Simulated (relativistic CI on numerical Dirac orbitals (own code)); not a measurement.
# Sg52+: computed level list

These numbers are calculated, not measured: Dirac-Coulomb-Breit CI, orbitals from a KLI potential per configuration, model QED, unscaled Slater integrals (own radial code, finite nucleus).

Configuration list (outside the closed core [Ar] 3d10 4p6): 4s2.4d10.4f8, 4s2.4d9.4f9, 4s2.4d8.4f10, 4s2.4d10.4f7.5s, 4s2.4d10.4f6.5s2, 4s.4d10.4f9, 4s2.4d10.4f7.6s, 4d10.4f10, 4s2.4d10.4f7.7s, 4s.4d10.4f7.5s2. Levels of other configurations are missing.

The lowest level is 4s2.4d10.4f8 5G_6, with 30 % of that term; Hund's rules for 4s2.4d10.4f8 give 7F with J = 6, of which the calculation keeps J, while another term leads.

| No. | Configuration | Term | J | E (cm⁻¹) | % | Landé g | Lifetime (s) | jj configuration (%) |
| --- | --- | --- | --- | --- | --- | --- | --- | --- |
| 1 | 4s2.4d10.4f8 | 5G | 6 | 0 | 30 | 1.208 |  | 4f7/2^2 (93) |
| 2 | 4s2.4d10.4f8 | 3F | 4 | 14469 | 27 | 1.215 | 3.05e+04 | 4f7/2^2 (94) |
| 3 | 4s2.4d10.4f8 | 3P | 2 | 66937 | 25 | 1.250 | 1.82e+01 | 4f7/2^2 (90) |
| 4 | 4s2.4d10.4f8 | 3P | 0 | 139811 | 46 |  | 1.62e+00 | 4f7/2^2 (75) |
| 5 | 4s2.4d10.4f8 | 7F | 5 | 194683 | 34 | 1.301 | 4.10e-06 | 4f5/2^5 4f7/2^3 (92) |
| 6 | 4s2.4d10.4f8 | 7F | 6 | 200555 | 33 | 1.157 | 3.38e-06 | 4f5/2^5 4f7/2^3 (89) |
| 7 | 4s2.4d10.4f8 | 7F | 3 | 210975 | 24 | 1.264 | 3.18e-06 | 4f5/2^5 4f7/2^3 (93) |
| 8 | 4s2.4d10.4f8 | 5D | 4 | 234864 | 29 | 1.120 | 3.77e-06 | 4f5/2^5 4f7/2^3 (92) |
| 9 | 4s2.4d10.4f8 | 5D | 1 | 242607 | 38 | 1.248 | 3.72e-06 | 4f5/2^5 4f7/2^3 (89) |
| 10 | 4s2.4d10.4f8 | 3M | 10 | 243442 | 41 | 1.085 |  | 4f5/2^5 4f7/2^3 (98) |
| 11 | 4s2.4d10.4f8 | 3I | 7 | 248528 | 28 | 1.104 | 8.94e-06 | 4f5/2^5 4f7/2^3 (98) |
| 12 | 4s2.4d10.4f8 | 3K | 8 | 268122 | 35 | 1.093 | 1.23e-02 | 4f5/2^5 4f7/2^3 (97) |
| 13 | 4s2.4d10.4f8 | 3G | 5 | 270971 | 23 | 1.105 | 6.88e-06 | 4f5/2^5 4f7/2^3 (96) |
| 14 | 4s2.4d10.4f8 | 3L | 9 | 278135 | 31 | 1.094 | 3.04e-03 | 4f5/2^5 4f7/2^3 (97) |
| 15 | 4s2.4d10.4f8 | 3F | 3 | 285525 | 20 | 1.008 | 9.05e-06 | 4f5/2^5 4f7/2^3 (94) |
| 16 | 4s2.4d10.4f8 | 3H | 5 | 286247 | 25 | 1.115 | 4.71e-06 | 4f5/2^5 4f7/2^3 (98) |
| 17 | 4s2.4d10.4f8 | 3H | 6 | 286297 | 31 | 1.071 | 1.97e-04 | 4f5/2^5 4f7/2^3 (97) |
| 18 | 4s2.4d10.4f8 | 3F | 2 | 300214 | 39 | 0.835 | 8.98e-06 | 4f5/2^5 4f7/2^3 (91) |
| 19 | 4s2.4d10.4f8 | 3I | 7 | 301990 | 31 | 1.074 | 7.44e-05 | 4f5/2^5 4f7/2^3 (97) |
| 20 | 4s2.4d10.4f8 | 3P | 2 | 323485 | 26 | 1.443 | 3.15e-05 | 4f5/2^5 4f7/2^3 (86) |
| 21 | 4s2.4d10.4f8 | 5D | 3 | 330883 | 27 | 1.303 | 9.92e-06 | 4f5/2^5 4f7/2^3 (93) |
| 22 | 4s2.4d10.4f8 | 3F | 4 | 331897 | 23 | 1.159 | 5.85e-05 | 4f5/2^5 4f7/2^3 (87) |
| 23 | 4s2.4d10.4f8 | 3H | 6 | 336309 | 25 | 1.116 | 7.91e-05 | 4f5/2^5 4f7/2^3 (91) |
| 24 | 4s2.4d10.4f8 | 3H | 4 | 339118 | 30 | 0.974 | 8.56e-05 | 4f5/2^5 4f7/2^3 (93) |
| 25 | 4s2.4d10.4f8 | 3K | 8 | 343551 | 35 | 1.084 | 4.68e-04 | 4f5/2^5 4f7/2^3 (93) |
| 26 | 4s2.4d10.4f8 | 3F | 2 | 344849 | 29 | 1.079 | 6.03e-06 | 4f5/2^5 4f7/2^3 (86) |
| 27 | 4s2.4d10.4f8 | 3H | 5 | 361333 | 23 | 1.038 | 4.64e-05 | 4f5/2^5 4f7/2^3 (89) |
| 28 | 4s2.4d10.4f8 | 3P | 0 | 362152 | 46 |  | 3.30e-05 | 4f5/2^5 4f7/2^3 (62) |
| 29 | 4s2.4d10.4f8 | 3P | 1 | 373997 | 29 | 0.882 | 5.81e-06 | 4f5/2^5 4f7/2^3 (89) |
| 30 | 4s2.4d10.4f8 | 3I | 7 | 379047 | 33 | 1.092 | 1.17e-04 | 4f5/2^5 4f7/2^3 (95) |

Energies count from the lowest computed level; lifetimes are radiative, by E1, M1, E2, M2 decay to levels of this space only; some are left blank where a channel outside the calculation adds to the decay or the decay crosses a small, uncertain gap. Filled j subshells are mostly left out of the jj labels.

The mean weight of the leading LS term, summed over parents, in these 30 levels is 31 %, and that of the leading jj configuration (from the same eigenvectors) 91 %, so jj coupling describes them better and the LS labels are nominal.

At this charge energies of transitions that change n are usually good to better than 1 %, and those within a shell (Δn = 0) to a few per cent.

LS names give the leading component of a level, which can be under half, so a name can repeat, a term be missing and a line seem to break the LS rules.

Timing: the calculation behind this needed 16 s on one thread (processor not recorded).
